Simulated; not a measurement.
Trial structure: [GeH3]+ (intended: bonds Ge1–H2, Ge1–H3, Ge1–H4), every atom displaced at random, sigma 0.10 A.

```xyz
4

Ge    -0.0921     0.0466    -0.1514
H     -0.8252    -1.3200     0.0647
H     -0.6176     1.3601    -0.1069
H      1.5349    -0.0867     0.1937
```
Charge +1, spin multiplicity 1.

Calculation: Hartree-Fock/def2-TZVP, restricted.

After 5 energy evaluations the energy has fallen by 11.9 kcal/mol and the intended bonds are there. The end point (D3h): minimum.

Final geometry:
```xyz
4

Ge     0.0000     0.0000     0.0000
H     -0.8374    -1.2602     0.0131
H     -0.6660     1.3493    -0.1589
H      1.5034    -0.0891     0.1458
```

Bonds are judged by distance (1.2 times the sum of covalent radii, 1.32 for bridging hydrogen, 1.5 where pieces are held stiffly; atoms across a flat four-ring of two O, N, S or halogen bridges, and doubly bridged s-block atoms, are not joined).
